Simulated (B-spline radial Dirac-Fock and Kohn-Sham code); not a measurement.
**Cross section and asymmetry of the 6p3/2 subshell of Bh**

System: neutral bohrium, [Rn] 5f14 6d5 7s2 (predicted ground configuration). The computed 6p3/2 threshold is 44.34 eV; without correlation, outer thresholds are uncertain by 1 to 2 eV. With an open shell the threshold is an average over the terms of the final ion.

Calculated with a B-spline atomic structure program, using Dirac-Hartree-Slater photoionisation with all multipoles and Dirac-Fock thresholds. Interchannel coupling and autoionising resonances are not included, so magnitudes near threshold are approximate.

```
kinetic energy (eV)  σ (Mb)      β
                1.5    4.78   0.91
                2.3    4.81   1.13
                3.7    4.76   1.35
                5.7    4.55   1.56
                9.0    4.07   1.74
               14.0    3.27   1.88
               21.9    2.23   1.93
               34.2    1.27   1.79
               53.5   0.610   1.35
               83.7   0.290   0.59
              130.9   0.155  -0.14
              204.6  0.0912  -0.42
              319.9  0.0562  -0.25
```

The cross section shows no minimum in this range. Its largest value, 4.81 Mb, lies 2 eV above threshold. β ranges from -0.42 (at 204.6 eV) to 1.93.
